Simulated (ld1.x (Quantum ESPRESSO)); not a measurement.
# Plane-wave convergence, TM potential for einsteinium (Es)

einsteinium (Es), norm-conserving Troullier–Martins (Kleinman–Bylander form), made with ld1.x (Quantum ESPRESSO) 7.5 (PBE, scalar-relativistic). Core [Xe] 4f14 5d10, reference 5f11 6s2 6p6 6d0 7s0 7p0 (charge +2). Waves: 6p (bound): rc 2.35 bohr; 6d (bound, empty): rc 2.25 bohr; 5f (bound): rc 0.85 bohr; 6s (bound): rc 2.20 bohr. Local part: the s channel. Core correction: none.

The pseudo-atom Hamiltonian at the reference potential is diagonalised in spherical Bessel functions j_l(qr) that vanish at 20 bohr, with q² up to the cutoff. All-electron valence levels (Ry): 6p -2.8703, 7p -0.7333, 6d -0.9608, 5f -1.3983, 6s -5.3487, 7s -1.1446.

**Question.** How do the lowest levels (Ry) of each channel move with the cutoff, and are there ghosts?

**Answer.**

```csv
cutoff (Ry),p #1,p #2,d #1,d #2,f #1,s #1,s #2,Σ f·Δε (mRy)
8,-2.8222,-0.7285,-0.9396,-0.3635,-0.3068,-5.2969,-1.3405,12393.4
25,-2.8701,-0.7540,-0.9606,-0.3693,-0.3285,-5.3466,-1.3911,11767.5
50,-2.8704,-0.7543,-0.9608,-0.3693,-0.3551,-5.3488,-1.3938,11468.4
100,-2.8704,-0.7544,-0.9608,-0.3693,-1.0188,-5.3489,-1.3939,4168.4
180,-2.8704,-0.7544,-0.9608,-0.3693,-1.3636,-5.3489,-1.3939,375.6
400,-2.8704,-0.7544,-0.9608,-0.3693,-1.3977,-5.3489,-1.3939,0.0
```

Result: no extra level below or beside the all-electron valence levels (p, d, f, s tested); 10 mRy is reached at 300 Ry and 1 mRy at over 300 Ry.

Its largest configuration-test error is +3969 meV.

The run behind this took 2.8 s of wall time on one thread (processor not recorded).
